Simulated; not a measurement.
Intended: H₂Cl₄Ga₂, singlet, at the geometry of the source list, B3LYP/STO-3G.

Here is a job for the program.
Input:
```yaml
crystal:
  periodic: [false, false, false]
  atoms:
    - {symbol: Ga, position_ang: [1.33180000, 0.00000000, -0.00000000]}
    - {symbol: Ga, position_ang: [-1.33180000, 0.00000000, 0.00000000]}
    - {symbol: H, position_ang: [0.00000000, 1.28520000, -0.00000000]}
    - {symbol: Cl, position_ang: [2.20760000, -0.00000000, 1.86910000]}
    - {symbol: Cl, position_ang: [2.20760000, -0.00000000, -1.86910000]}
    - {symbol: H, position_ang: [0.00000000, -1.28520000, -0.00000000]}
    - {symbol: Cl, position_ang: [-2.20760000, -0.00000000, 1.86910000]}
    - {symbol: Cl, position_ang: [-2.20760000, -0.00000000, -1.86910000]}
basis:
  gaussian:
    orbitals: STO-3G
hamiltonian:
  xc: b3lyp
total_charge: 1
```

The log (banner, timings and long lists left out):

```
Functional definition: B3LYP
778 factors; integrals over basis functions are off by at most 1.6e-4 eV
mean field evaluation 1: about -151848.5116 eV, gradient 4.9e2 eV
mean field evaluation 2: about -151848.3921 eV, gradient 4.9e2 eV
mean field evaluation 4: about -151912.1066 eV, gradient 4.0e2 eV
mean field evaluation 8: about -153054.7929 eV, gradient 1.3e2 eV
mean field evaluation 16: about -153099.6761 eV, gradient 4.4e-2 eV
mean field evaluation 32: about -153099.8606 eV, gradient 8.2e-5 eV
mean field evaluation 64: about -152928.9406 eV, gradient 2.7e2 eV
mean field evaluation 96: about -152930.6858 eV, gradient 2.6e2 eV
mean field evaluation 128: about -152903.8805 eV, gradient 2.5e2 eV
mean field evaluation 160: about -152896.9815 eV, gradient 2.6e2 eV
mean field evaluation 192: about -152896.3589 eV, gradient 2.7e2 eV
mean field evaluation 224: about -152814.6564 eV, gradient 2.7e2 eV
mean field evaluation 256: about -152916.8587 eV, gradient 2.5e2 eV
mean field evaluation 288: about -152928.3660 eV, gradient 1.3e2 eV
mean field evaluation 320: about -153099.8567 eV, gradient 2.1e-1 eV
mean field evaluation 352: about -153099.8595 eV, gradient 2.0e-1 eV
mean field evaluation 384: about -153099.6267 eV, gradient 7.0e-1 eV
mean field evaluation 416: about -152392.8152 eV, gradient 3.5e2 eV
mean field evaluation 448: about -152574.6482 eV, gradient 3.9e2 eV
mean field -153099.86063101 eV, -5626.3161033768 hartree, gradient 2.5e-6 eV, S^2 0.750000; 12 other end points of the search recorded, 0 dependent functions left out
reference -153099.86086429 eV, -5626.3161119497 hartree; 66, 65 occupied and 8, 9 virtual orbitals, 778 factors
Total energy: -153099.86086429 eV, -5626.3161119497 hartree
```

Find the mistake and give the fix.

The charge was typed as 1. The run ends without an error, but with the wrong result: -5626.31611 Eh against -5626.56878 Eh for the correct input (158.6 kcal/mol). Signs: <S^2> 0.75 in place of 0.00. Mend: total_charge 0.
```diff
   xc: b3lyp
-total_charge: 1
```
